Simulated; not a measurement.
Candidate structures and what became of them. GeF(CH3)3. Multiplicity 1 throughout.

Level of theory: PBE0/def2-TZVP, restricted.

|  | start | first stationary point | final structure | point group | ΔE (kcal/mol) |
|---|---|---|---|---|---|
| A | seesaw, trans C/F | minimum | same bonds, tetrahedral | C3v | 0.0 |
| B | square planar, trans C/C, C/F | minimum | same bonds, tetrahedral | C3v | 0.0 |
| C | trigonal monopyramidal, C at the apex | minimum | same bonds, tetrahedral | C3v | 0.0 |
| D | square pyramidal with the centre at the apex | minimum | same bonds, tetrahedral | C3v | 0.0 |
| E | square pyramidal with the centre at the apex | minimum | same bonds, tetrahedral | C3v | 0.0 |
| F | tetrahedral | first-order saddle (Cs; tetrahedral; against the end: another conformation, F–Ge–C–H torsions 0/60/119° against 60°) | same bonds, tetrahedral | C3v | 0.0 |
| G | square planar, trans C/C, C/F | minimum | same bonds, tetrahedral | C3v | 0.0 |

A symmetric start tends to keep its symmetry and may stop on a saddle point; such points were followed down their imaginary modes. ΔE is the electronic energy of the final structure above the lowest one found. Bonds are judged by distance (1.2 times the sum of covalent radii, 1.32 for bridging hydrogen, 1.5 where pieces are held stiffly; atoms across a flat four-ring of two O, N, S or halogen bridges, and doubly bridged s-block atoms, are not joined). A few starts can't show that the lowest structure is among them.
